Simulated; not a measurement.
The numbers below are computed, except where a source is named.
Q: These are the eigenvalues of the occupied orbitals of an atom or ion with whole-number occupations (hartree). Code: a radial shooting solver on a logarithmic mesh with Libxc functionals. Model: scalar-relativistic Kohn-Sham, PBE, spin-polarised, spherical densities, finite nucleus; Fermi nuclear charge, rms radius of each element as measured or else 0.836 A^(1/3) + 0.57 fm.

| orbital | eigenvalue |
|---|---|
| 1s | -7061.265 |
| 2s | -1437.235 |
| 2p | -1079.977 |
| 3s | -384.9263 |
| 3p | -289.6184 |
| 3d | -231.6874 |
| 4s | -109.6923 |
| 4p | -78.85642 |
| 4d | -56.81676 |
| 4f | -36.35381 |
| 5s | -28.25446 |
| 5p | -18.00405 |
| 5d | -9.99073 |
| 6s | -4.98347 |
| 5f | -2.66613 |
| 6p | -2.24687 |
| 7s | -0.34051 |
| 6d | -0.29730 |

Which element is it, and in what charge state? The configuration may be excited. Open shells, if any, are filled with parallel spins first.

A: Z = 112, copernicium, charge 0: Cn in [Rn] 5f14 6d10 7s2. The list shows which subshells hold electrons but not how many an open one holds; the 1s level, -7061.3 hartree, gives Z - s = 118.8 by -(Z - s)^2/2, which with screening and relativity narrows Z to a few neighbours, and the depths of the outer levels then fix element, charge and occupations together.

Timing: the run behind this took 0.48 s on one thread (processor not recorded).
